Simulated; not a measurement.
Np LXXXII, configuration [Ne] 3s2 (the NIST ground configuration). Calculated with a radial shooting solver on a logarithmic mesh with Libxc functionals: Dirac Kohn-Sham, LDA (Slater exchange, VWN5 correlation), spin-unpolarised, spherical densities, finite nucleus; Fermi nuclear charge, rms radius 5.7436 fm.

Unscreened Slater integrals over Kohn-Sham orbitals (eV). Large and small components are both included.

| integral | value |
|---|---|
| F0(3s1/2,3s1/2) | 182.21 |
| F0(3s1/2,2p3/2) | 236.44 |
| G1(3s1/2,2p3/2) | 24.981 |
| F0(3s1/2,2p1/2) | 246.11 |
| G1(3s1/2,2p1/2) | 25.597 |
| F0(3s1/2,2s1/2) | 237.03 |
| G0(3s1/2,2s1/2) | 24.317 |
| F0(2p3/2,2p3/2) | 455.93 |
| F2(2p3/2,2p3/2) | 216.63 |
| F0(2p3/2,2p1/2) | 499.49 |
| G2(2p3/2,2p1/2) | 204.61 |
| F0(2p3/2,2s1/2) | 449.20 |
| G1(2p3/2,2s1/2) | 254.69 |
| F0(2p1/2,2p1/2) | 563.94 |
| F0(2p1/2,2s1/2) | 492.55 |
| G1(2p1/2,2s1/2) | 241.41 |
| F0(2s1/2,2s1/2) | 450.70 |

The run behind this took 0.04 s of wall time on one thread (processor not recorded).
